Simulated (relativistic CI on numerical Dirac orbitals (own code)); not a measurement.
Method of calculation: Dirac-Coulomb-Breit CI, KLI orbitals optimised for each configuration, model QED, unscaled Slater integrals (own radial code, finite nucleus).

CI space (outside the closed core [Ar] 3d10): 4s²4p⁶4d¹⁰4f³, 4s²4p⁶4d⁹4f⁴, 4s²4p⁶4d¹⁰4f²5s, 4s²4p⁵4d¹⁰4f⁴, 4s²4p⁶4d¹⁰4f5s², 4s²4p⁶4d¹⁰4f²5p, 4s²4p⁴4d¹⁰4f⁵, 4s²4p⁶4d⁹4f³5s, 4s4p⁶4d¹⁰4f⁴, 4s²4p⁶4d¹⁰4f5s5p, 4s²4p⁶4d¹⁰4f²5d, 4s²4p⁶4d⁹4f²5s², 4s²4p⁶4d⁹4f³5p, 4s²4p⁶4d¹⁰4f5s5d, 4s²4p⁶4d¹⁰4f5p², 4s²4p⁶4d¹⁰4f²5f, 4s²4p⁶4d¹⁰4f²5g, 4s²4p⁶4d¹⁰4f5p5d, 4p⁶4d¹⁰4f⁵, 4s²4p⁵4d¹⁰4f³5s, 4s²4p⁶4d¹⁰4f²6s, 4s²4p⁵4d¹⁰4f²5s², 4s²4p⁶4d¹⁰4f5d², 4s²4p⁶4d¹⁰4f²6p, 4s²4p⁶4d¹⁰4f²6d, 4s²4p⁶4d¹⁰4f²6g, 4s4p⁶4d¹⁰4f²5s², 4s²4p⁶4d¹⁰4f²7s, 4p⁶4d¹⁰4f⁴5s. Levels of other configurations are missing.

At this charge energies of transitions that change n are usually good to better than 1 %, and those within a shell (Δn = 0) to a few per cent.

Outline of the computed level scheme of Mc LXVII. Lowest level of each configuration: 4s²4p⁶4d¹⁰4f³ ⁴I°9/2 at 0.000 eV; 4s²4p⁶4d⁹4f⁴ ⁴H9/2 at 419.787 eV.

Some strong electric-dipole decays among the lowest 45 levels: 4s²4p⁶4d⁹4f⁴ ⁴H9/2 → 4s²4p⁶4d¹⁰4f³ ⁴I°9/2 (1.2e+10 s⁻¹); 4s²4p⁶4d⁹4f⁴ ⁴G5/2 → 4s²4p⁶4d¹⁰4f³ ²D°3/2 (7.6e+09 s⁻¹); 4s²4p⁶4d⁹4f⁴ ⁴H7/2 → 4s²4p⁶4d¹⁰4f³ ²F°5/2 (5.5e+09 s⁻¹); 4s²4p⁶4d⁹4f⁴ ⁴H7/2 → 4s²4p⁶4d¹⁰4f³ ⁴I°9/2 (5.3e+09 s⁻¹); 4s²4p⁶4d⁹4f⁴ ⁴I11/2 → 4s²4p⁶4d¹⁰4f³ ⁴I°9/2 (5.2e+09 s⁻¹).

LS names give the leading component of a level, which can be under half, so a name can repeat, a term be missing and a line seem to break the LS rules.

Run time: the calculation behind this took 25 s on one thread (processor not recorded).
